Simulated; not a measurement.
The gradient vanishes at this geometry of W(O)2(OH)2.

```xyz
7

W      0.1513     0.2252    -0.0931
O      1.2713     1.0132    -1.1273
O      0.9725    -1.2428     0.7893
O     -0.6096    -1.4364    -0.7996
H     -0.0344    -2.2324    -0.8332
O     -0.8895     1.3513     1.0214
H     -0.8618     2.3219     1.0425
```
Charge 0, spin multiplicity 3.

Problem. A frequency calculation with PBE/def2-TZVP with def2 ECPs, unrestricted follows. What does it show?

Solution. Minimum. Modes (cm⁻¹): 135, 159, 193, 246, 309, 349 (the lowest ones). At this point <S²> = 2.01. Spin–orbit coupling is left out, which matters for heavy atoms. The multiplicity was held at 3; other spin states were not compared, and one may lie lower.
